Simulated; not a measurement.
All-electron atom: Kr4+ in [Ar] 3d10 4s2 4p2.

All-electron calculation, scalar-relativistic Kohn-Sham, AM05, spin-polarised, spherical densities, point nucleus; open shells are filled with parallel spins first. Program: a radial shooting solver on a logarithmic mesh with Libxc functionals.

Energy parts (eV):
| part | energy |
|---|---|
| total | -75713.761 |
| kinetic | 77431.591 |
| electron-nucleus | -180924.163 |
| Hartree | 30269.258 |
| exchange-correlation | -2490.447 |

Orbitals (lengths in bohr, moments of r in powers of bohr; r(max) is where P^2 peaks):
| orbital | occ. | eigenvalue (eV) | r(max) |
|---|---|---|---|
| 1s up | 1 | -14195.66 | 0.02711 |
| 1s down | 1 | -14195.44 | 0.02711 |
| 2s up | 1 | -1919.359 | 0.1544 |
| 2s down | 1 | -1919.218 | 0.1544 |
| 2p up | 3 | -1704.749 | 0.1234 |
| 2p down | 3 | -1704.535 | 0.1234 |
| 3s up | 1 | -319.8394 | 0.4673 |
| 3s down | 1 | -319.5901 | 0.4673 |
| 3p up | 3 | -251.4699 | 0.4632 |
| 3p down | 3 | -251.1792 | 0.4632 |
| 3d up | 5 | -138.0424 | 0.4098 |
| 3d down | 5 | -137.6606 | 0.4098 |
| 4s up | 1 | -74.0635 | 1.286 |
| 4s down | 1 | -71.2090 | 1.277 |
| 4p up | 2 | -57.6040 | 1.418 |
| 4p down | 0 | -54.7507 | 1.413 |
| 4d up | 0 | -34.2165 | 1.799 |
| 4d down | 0 | -31.9491 | 1.843 |
| 5s up | 0 | -28.7983 | 2.929 |

The highest occupied level is 4p up at -57.604 eV. The density falls to 0.001 e/bohr^3 at r = 3.04 bohr. Spin moment in Bohr magnetons: 2.

Cost: the run behind this needed 0.19 s of wall time on one thread of Arm Neoverse V2. The host was shared with other jobs, which can slow a run.
